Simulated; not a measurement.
`Cl[SiH]1BCN1` + `C=[C](O)[AlH2]` → `B1CN[SiH2]1` + `O/[C]([AlH2])=C\Cl`  (redistribution)

Program: an electronic-structure code. Geometries: PBE0-D4/def2-TZVP. ΔE: electronic, gas phase. CCSD(T)/CBS adds triple-zeta CCSD(T) − MP2 to the extrapolated MP2 energy (def2 sets, frozen cores). Each species was taken in one conformer, which may not be the lowest.

`Cl[SiH]1BCN1`:

Cartesian coordinates in Å:
```
Cl -2.453 -0.617 -1.423
Si -1.215 0.433 -0.125
B -0.069 -0.719 1.069
C 1.121 -0.256 0.138
N 0.380 0.718 -0.682
H -2.017 1.635 0.219
H -0.056 -1.455 2.003
H 1.958 0.186 0.700
H 1.542 -1.101 -0.431
H 0.809 1.176 -1.468
```

`C=[C](O)[AlH2]`:

Cartesian coordinates in Å:
```
C -1.168 0.067 0.892
C -0.348 -0.317 -0.095
O -0.750 -1.344 -0.907
Al 1.345 0.637 -0.264
H -2.131 -0.406 1.064
H -0.878 0.875 1.551
H -0.075 -1.516 -1.567
H 2.339 0.201 -1.428
H 1.666 1.803 0.755
```

`B1CN[SiH2]1`:

Z-matrix (Å, degrees):
```
C
N 1 1.467
B 1 1.579 2 98.4
H 1 1.103 2 114.4 3 118.9
H 1 1.103 2 114.4 3 -118.8
Si 2 1.727 1 100.6 3 0.1
H 2 1.005 1 121.8 3 179.9
H 3 1.191 1 128.7 2 180.0
H 6 1.496 2 116.3 1 117.4
H 6 1.496 2 116.3 1 -117.6
```

`O/[C]([AlH2])=C\Cl`:

Z-matrix (Å, degrees):
```
C
Al 1 1.955
C 1 1.340 2 116.3
O 1 1.351 2 120.9 3 180.0
H 2 1.581 1 121.4 3 -180.0
H 2 1.583 1 115.0 3 0.0
Cl 3 1.733 1 121.6 2 180.0
H 3 1.080 1 123.8 2 -0.0
H 4 0.970 1 108.8 2 -180.0
```

| species | CCSD(T)/CBS(def2) energy (Eh) |
| --- | --- |
| `Cl[SiH]1BCN1` | -869.43400 |
| `C=[C](O)[AlH2]` | -396.25335 |
| `B1CN[SiH2]1` | -410.19149 |
| `O/[C]([AlH2])=C\Cl` | -855.43711 |

Question: Work out ΔE.

Answer: ΔE = (-410.19149) + (-855.43711) − (-869.43400) − (-396.25335) = 0.05875 Eh = +1.60 eV.

Largest T1 diagnostic among the species: 0.013.

In def2-TZVPP, CCSD(T) changes the Hartree–Fock value by −0.14 eV (the triples alone add −0.03 eV) and MP2 changes it by −0.12 eV. From PBE to PBE0 (25 % exact exchange), in def2-TZVPP and without D4, ΔE moves by +0.06 eV.

Wall times of runs on species here (9 to 10 atoms): PBE0-D4/def2-TZVPP single point (4 runs), 2.4 to 3.1 s each on 2 to 4 threads; PBE0-D4/def2-TZVP relaxation (4 runs), 22 to 34 s each on 2 to 4 threads; CCSD(T)/def2-TZVPP single point (4 runs), 60 to 96 s each on 2 to 4 threads; PBE0-D4/def2-TZVP vibrational analysis (2 runs), 1.8 to 2.4 min each on 2 threads. The processor was Arm Neoverse V2. The hosts were shared with other jobs. The program was a development build.
